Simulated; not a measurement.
All-electron atom: the curium ion Cm+ in [Rn] 5f7 7s2 (the NIST ground configuration).

Calculated with a radial shooting solver on a logarithmic mesh with Libxc functionals: scalar-relativistic Kohn-Sham, PBE, spin-unpolarised, spherical densities, finite nucleus; Fermi nuclear charge, rms radius 5.8153 fm.

Energy parts (hartree):
part                       energy
total                 -31199.0455
kinetic                37332.6384
electron-nucleus      -79525.5777
Hartree                11503.3196
exchange-correlation    -509.4259

Orbitals (lengths in bohr, moments of r in powers of bohr):
| orbital | occ. | eigenvalue (hartree) | <r^2> |
|---|---|---|---|
| 1s | 2 | -4730.015 | 0.0002317 |
| 2s | 2 | -899.5360 | 0.003441 |
| 2p | 6 | -736.2296 | 0.003149 |
| 3s | 2 | -230.5643 | 0.02205 |
| 3p | 6 | -185.6699 | 0.02404 |
| 3d | 10 | -149.1327 | 0.02010 |
| 4s | 2 | -60.51947 | 0.1008 |
| 4p | 6 | -45.87270 | 0.1189 |
| 4d | 10 | -31.97627 | 0.1291 |
| 4f | 14 | -17.57234 | 0.1250 |
| 5s | 2 | -14.00967 | 0.4205 |
| 5p | 6 | -9.38258 | 0.5377 |
| 5d | 10 | -4.73600 | 0.7345 |
| 5f | 7 | -0.53656 | 1.816 |
| 6s | 2 | -2.34236 | 2.015 |
| 6p | 6 | -1.23798 | 3.140 |
| 6d | 0 | -0.31957 | 8.765 |
| 7s | 2 | -0.38580 | 13.53 |
| 7p | 0 | -0.21551 | 24.74 |

The highest occupied level is 7s at -10.498 eV. For comparison, the ionisation energy in NIST's Atomic Spectra Database is 12.4 eV (semi-empirical). In exact Kohn-Sham theory the highest level is minus the ionisation energy, but local and semilocal functionals leave it too shallow, through self-interaction and a potential that decays too fast; potentials with the right tail come closer. The electron density at the nucleus is 9.651e+06 e/bohr^3 (large components only). The density falls to 0.001 e/bohr^3 at r = 4.80 bohr.

Beside tabulated values, note that spin-unpolarised runs miss the spin-polarisation part of the exchange energy of open shells, and scalar-relativistic runs lack spin-orbit coupling.

The calculation behind this needed 0.2 s on one thread (processor not recorded).
